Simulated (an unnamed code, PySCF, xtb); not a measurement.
Reaction 2 R1 → P1, each structure at its B3LYP-D3(BJ)/def2-SVP stationary point, reached from a drawn start (curvature not checked).
R1: AlCl3 (SMILES [Cl][Al]([Cl])[Cl]), charge 0, multiplicity 1.
P1: Al2Cl6 (SMILES [Cl][Al-]1([Cl])[Cl+][Al-]([Cl])([Cl])[Cl+]1), charge 0, multiplicity 1.

P less R. No zero-point or thermal terms.

Frozen-core correlation throughout.

Programs: unnamed code; PySCF for the D3/D4 terms; xtb for the GFN methods. Each number belongs to the level named beside it.

```csv
level,reaction energy (kcal/mol)
GFN1-xTB,-36.87
HF/cc-pV(D+d)Z,-17.97
SVWN5/def2-TZVPP,-37.39
BLYP-D3(BJ)/def2-TZVPP,-29.66
BLYP-D4/def2-TZVPP,-28.83
r2SCAN-D3(BJ)/def2-TZVPP,-32.54
B3LYP-D3(BJ)/def2-TZVPP,-31.06
MP2/cc-pV(Q+d)Z,-32.95
CCSD(T)/cc-pV(D+d)Z,(withheld)
```

Problem. Fill in the missing entries.

Solution. 
- CCSD(T)/cc-pV(D+d)Z, reaction energy (kcal/mol): -27.66
